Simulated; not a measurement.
The numbers below are computed, except where a source is named.
Problem. Rf, configuration [Rn] 5f14 6d2 7s2 (the NIST ground configuration). Code: a radial shooting solver on a logarithmic mesh with Libxc functionals. Model: scalar-relativistic Kohn-Sham, PBE, spin-polarised, spherical densities, point nucleus; open shells are filled with parallel spins first (spin-orbit coupling, left out, can overturn this in heavy ions). Some entries of the table are withheld. Estimate them.

orbital  occ.  eigenvalue (hartree)  <1/r> (bohr^-1)
1s down     1             -5818.035            158.3
1s up       1             -5818.035            158.3
2s up       1             -1143.274            37.30
2s down     1             -1143.273            37.30
2p up       3             -896.9878            28.35
2p down     3             -896.9870            28.35
3s up       1             -299.4990            13.49
3s down     1             -299.4990            13.49
3p up       3             -233.0664            11.04
3p down     3             -233.0663            11.04
3d up       5             -186.9912            10.07
3d down     5             -186.9908            10.07
4s up       1             -81.62202            5.905
4s down     1             -81.62144            5.905
4p up       3             -60.09098            4.963
4p down     3             -60.09046            4.963
4d up       5             -42.52802            4.466
4d down     5             -42.52737            4.466
4f up       7             -25.23349            4.123
4f down     7             -25.23294            4.123
5s up       1             -19.33157            2.754
5s down     1             -19.33020            2.754
5p up       3             -12.35620            2.302
5p down     3             -12.35520            2.302
5d up       5              -6.22099            1.942
5d down     5              -6.22012            1.942
6s up       1              -2.85303            1.175
6s down     1              -2.84275            1.178
6p up       3              -1.23278           0.8847
6p down     3              -1.20942           0.8903
5f up       7              -0.63883              (1)
5f down     7              -0.63290              (2)
7s up       1              -0.22887              (3)
7s down     1              -0.19380              (4)
6d up       2              -0.09129           0.4702
6d down     0              -0.05600           0.4579

Solution. 
(1) 5f up <1/r> (bohr^-1): 1.404
(2) 5f down <1/r> (bohr^-1): 1.409
(3) 7s up <1/r> (bohr^-1): 0.3866
(4) 7s down <1/r> (bohr^-1): 0.3779

Run time: the run behind this needed 0.45 s of wall time on one thread (processor not recorded).
